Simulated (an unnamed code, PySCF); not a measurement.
Al(Cl)2(Me)(OH2) (CH₅AlCl₂O), SMILES O.[CH3][Al]([Cl])[Cl] (of its parts, which are bonded in the computed structure), neutral, multiplicity 1.

Coordinates come from a ωB97X-D3(BJ)/def2-SVP optimisation. The structure was generated by enumeration; whether it is a known compound was not checked.

Vertical ionisation energy (IE) and electron affinity (EA) in eV. Rows of orbital energies are one-electron estimates. Where ΔSCF, EOM or ADC give a negative EA the extra electron is unbound and the value depends on the basis.

| level | IE | EA |
|---|---|---|
| −ε(HOMO), −ε(LUMO), B3LYP/def2-TZVP (PySCF) | 8.00 | 0.81 |
| −ε(HOMO), −ε(LUMO), PBE/def2-TZVP (PySCF) | 6.93 | 1.31 |
| ΔSCF, PBE0/def2-SVPD (unnamed code), final states of multiplicity 2 and 2 | 10.34 | -0.33 |
| ΔSCF, PBE/def2-SVPD (unnamed code), final states of multiplicity 2 and 2 | 9.91 | -0.17 |

Q: What vertical singlet–triplet gap does ΔSCF give with PBE0/def2-SVPD (unnamed code) and with PBE/def2-SVPD (unnamed code)? (An estimate is asked for; the answer gives what the named calculation found.)

A: 6.71 and 6.05 eV (triplet above singlet where positive).
